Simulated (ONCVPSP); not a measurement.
**Scattering properties, ONCV potential for Fm**

- Element: fermium
- Generator: ONCVPSP 4.0.1
- Type: optimised norm-conserving Vanderbilt (ONCV)
- Functional: LDA (Perdew-Zunger)
- Relativity: scalar-relativistic
- Frozen core: [Xe] 4f14 5d10
- Valence charge: 22
- Reference configuration: 5f11.5 6s2 6p6 6d0.5 7s2
- Partial waves: 6s+7s: rc 2.10 bohr, ncon 5, nbas 9, qcut 6.1 1/bohr, 2 projectors; 6p: rc 2.15 bohr, ncon 4, nbas 8, qcut 8 1/bohr, 2 projectors, debl 3.4 Ha; 6d: rc 3.45 bohr, ncon 4, nbas 9, qcut 5.5 1/bohr, 2 projectors, debl 0.6 Ha; 5f: rc 1.25 bohr, ncon 3, nbas 8, qcut 14.8 1/bohr, 2 projectors, debl 3.3 Ha
- Local potential: polynomial inside 1.05 bohr (lpopt 5, dvloc0 0 Ha)
- Core correction: Teter function fitted to the true core (icmod 2), fcfact 0.25

The phase is arctan(r·R′/R) of the radial function R(r), unwrapped; energies in Ha, scanned from -4 to 5 Ha. A pole is an energy at which the radial function vanishes at the test radius. The pseudo phase is shifted by a multiple of π to meet the all-electron one at the reference energy, and phase errors are pseudo minus all-electron; the curves can meet again beyond the range given. Levels narrower than the energy grid can be missing from the lists of poles.

| channel | radius (bohr) | reference energy (Ha) | poles, all-electron | poles, pseudo | unbroken range about the reference energy with phases within 0.05 rad | phase error 1 Ha above the reference energy (rad) |
| --- | --- | --- | --- | --- | --- | --- |
| s | 2.13 | -2.30 | -2.10, 3.94 | -2.10, 3.88 | the whole range | -0.000 |
| p | 2.18 | -0.99 | -0.47 | -0.47 | the whole range | +0.000 |
| d | 3.50 | -0.05 | 0.19, 2.06 | 0.19, 2.01, 2.30 | below 2.1 | -0.001 |
| f | 1.27 | -0.28 | 1.47 | 1.47 | the whole range | +0.000 |

Note: ghosts flagged at negative energy: s at -256.0 eV; GHOST(+) flagged for d at 60.1 eV. A true bound ghost makes a file unfit for plane-wave use.

Phases in the d channel:

```tsv
E (Ha)	all-electron	pseudo
-3.98	1.458	1.458
-3.74	1.454	1.454
-3.50	1.449	1.449
-3.26	1.444	1.444
-3.02	1.438	1.438
-2.78	1.432	1.432
-2.54	1.424	1.424
-2.30	1.416	1.416
-2.06	1.405	1.405
-1.82	1.392	1.392
-1.58	1.376	1.376
-1.34	1.354	1.354
-1.10	1.324	1.324
-0.86	1.278	1.278
-0.62	1.193	1.193
-0.38	0.969	0.969
-0.14	-0.352	-0.352
0.10	-1.454	-1.454
0.34	-1.709	-1.709
0.58	-1.974	-1.974
0.82	-2.930	-2.931
1.06	-4.203	-4.203
1.30	-4.486	-4.487
1.54	-4.595	-4.597
1.78	-4.659	-4.662
2.02	-4.705	-4.716
2.26	-4.747	-7.814
2.50	-4.792	-7.912
2.74	-4.855	-7.971
2.98	-4.975	-8.065
3.22	-5.398	-8.323
3.46	-7.098	-9.764
3.70	-7.572	-10.639
3.94	-7.695	-10.809
4.18	-7.753	-10.880
4.42	-7.789	-10.921
4.66	-7.815	-10.949
4.90	-7.837	-10.972
```

The ONCVPSP run behind this took 6.4 s (wall time) on one thread (processor not recorded).
